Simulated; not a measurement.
Polarisability of the lawrencium ion Lr3+, [Rn] 5f14, at imaginary frequency. Method: scalar-relativistic Kohn-Sham, PBE, spin-unpolarised, spherical densities, finite nucleus; Fermi nuclear charge, rms radius 5.95 fm (estimated from 0.836 A^(1/3) + 0.57 fm); computed with a radial shooting solver on a logarithmic mesh with Libxc functionals. Response by self-consistent Sternheimer equations with the Hartree and adiabatic LDA kernel, the relativistic mass of each level held fixed and spin-orbit coupling left out.

| w (hartree) | alpha1(iw) (bohr^3) | alpha2(iw) (bohr^5) |
|---|---|---|
| 0.00266 | 5.967 | 11.59 |
| 0.0143 | 5.966 | 11.59 |
| 0.0360 | 5.961 | 11.59 |
| 0.0697 | 5.942 | 11.57 |
| 0.118 | 5.897 | 11.53 |
| 0.186 | 5.800 | 11.43 |
| 0.280 | 5.616 | 11.24 |
| 0.413 | 5.299 | 10.87 |
| 0.605 | 4.807 | 10.21 |
| 0.892 | 4.109 | 9.111 |
| 1.35 | 3.205 | 7.454 |
| 2.12 | 2.186 | 5.275 |
| 3.59 | 1.232 | 2.968 |
| 6.94 | 0.5086 | 1.170 |
| 17.5 | 0.1177 | 0.2460 |

Static values: alpha1 = 5.967 bohr^3 (0.8843 angstrom^3; uncoupled 13.08), alpha2 = 11.59 bohr^5, alpha3 = 88.33 bohr^7. C6 = 40.86, C8 = 444.4, triple-dipole C9 = 166.3 atomic units. One-pole (London) frequency 4 C6 / (3 alpha1^2) = 1.530 hartree, against 1.381 for minus the highest occupied eigenvalue.

The run behind this took 3 s on one thread (processor not recorded).
